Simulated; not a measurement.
Reactions of `O=C(O)O[SiH2][SiH3]`.

Computed with an electronic-structure code on PBE0-D4/def2-TZVP structures; ΔE is electronic, products minus reactants. CBS: MP2 limit from def2 TZ/QZ plus the TZ coupled-cluster correction, frozen cores. This one scheme is used for every species. Functionals use def2-TZVPP. Elements past krypton have def2 core potentials. For Ge, I, Mg, Se outer-core shells are correlated without core-valence functions, which leaves a few kJ/mol of doubt a bond. Scalar relativity is left out up to krypton. Each species was taken in one conformer, which may not be the lowest.

```json
{"reaction": "`O=C(O)O[SiH2][SiH3]` + H₂Se → `[SiH3][SiH2][SeH]` + `O=C(O)O`", "CCSD(T)/CBS(def2) (kcal/mol)": "?"}
{"reaction": "`O=C(O)O[SiH2][SiH3]` + `CO[SiH](N)O` → `CO[SiH](N)O[SiH3]` + `O=C(O)O[SiH3]`", "CCSD(T)/CBS(def2) (kcal/mol)": "-25.5"}
{"reaction": "`O=C(O)O[SiH2][SiH3]` + H₂O → `O=C(O)O` + `O[SiH2][SiH3]`", "CCSD(T)/CBS(def2) (kcal/mol)": "1.5"}
{"reaction": "`O=C(O)O[SiH2][SiH3]` + `[SH][GeH3]` → `[SiH3][SiH2][S][GeH3]` + `O=C(O)O`", "CCSD(T)/CBS(def2) (kcal/mol)": "3.4"}
{"reaction": "`O=C(O)O[SiH2][SiH3]` + `C#CC` → `C#CC[SiH3]` + `O=C(O)O[SiH3]`", "CCSD(T)/CBS(def2) (kcal/mol)": "?"}
{"reaction": "`O=C(O)O[SiH2][SiH3]` + `[OH][Mg][N]([SiH3])[SiH3]` → `[SiH3][O][Mg][N]([SiH3])[SiH3]` + `O=C(O)O[SiH3]`", "CCSD(T)/CBS(def2) (kcal/mol)": "-29.9"}
{"reaction": "`O=C(O)O[SiH2][SiH3]` + HI → `[SiH3][SiH2]I` + `O=C(O)O`", "CCSD(T)/CBS(def2) (kcal/mol)": "-2.6"}
{"reaction": "`O=C(O)O[SiH2][SiH3]` + `BNC=C` → `BN(C=C)[SiH2][SiH3]` + `O=C(O)O`", "CCSD(T)/CBS(def2) (kcal/mol)": "?"}
{"reaction": "`O=C(O)O[SiH2][SiH3]` + `BN[SiH2]Cl` → `BN([SiH2][SiH3])[SiH2]Cl` + `O=C(O)O`", "CCSD(T)/CBS(def2) (kcal/mol)": "9.6"}
{"reaction": "`O=C(O)O[SiH2][SiH3]` + CH₃SH → `CS[SiH2][SiH3]` + `O=C(O)O`", "CCSD(T)/CBS(def2) (kcal/mol)": "5.3"}
```

(1) Fill in the missing values. (Estimate.)

Largest T1 diagnostic: 0.015, for `O=C(O)O[SiH2][SiH3]`.

## Answers

(1) The program gave: `O=C(O)O[SiH2][SiH3]` + H₂Se → `[SiH3][SiH2][SeH]` + `O=C(O)O`: +3.7 kcal/mol; `O=C(O)O[SiH2][SiH3]` + `C#CC` → `C#CC[SiH3]` + `O=C(O)O[SiH3]`: +1.1 kcal/mol; `O=C(O)O[SiH2][SiH3]` + `BNC=C` → `BN(C=C)[SiH2][SiH3]` + `O=C(O)O`: +12.0 kcal/mol.

Wall times of runs on species here (2 to 16 atoms): PBE0-D4/def2-TZVPP single point (23 runs), 0.2 to 12 s each on 2 to 4 threads, plus one NVIDIA H100 GPU for 5 of the runs; PBE0-D4/def2-TZVP relaxation (23 runs), 0.8 to 98 s each on 2 to 4 threads, plus one NVIDIA H100 GPU for 5 of the runs; CCSD(T)/def2-TZVPP single point (23 runs), 0.3 s to 5 min each on 2 to 4 threads, plus one NVIDIA H100 GPU for 6 of the runs; PBE0-D4/def2-TZVP vibrational analysis (18 runs), 0.8 s to 3 min each on 2 to 4 threads, plus one NVIDIA H100 GPU for 2 of the runs. They ran on various AMD EPYC, Arm Neoverse and Intel Xeon processors (where recorded). Some hosts and some GPUs were shared, and the program was a development build.
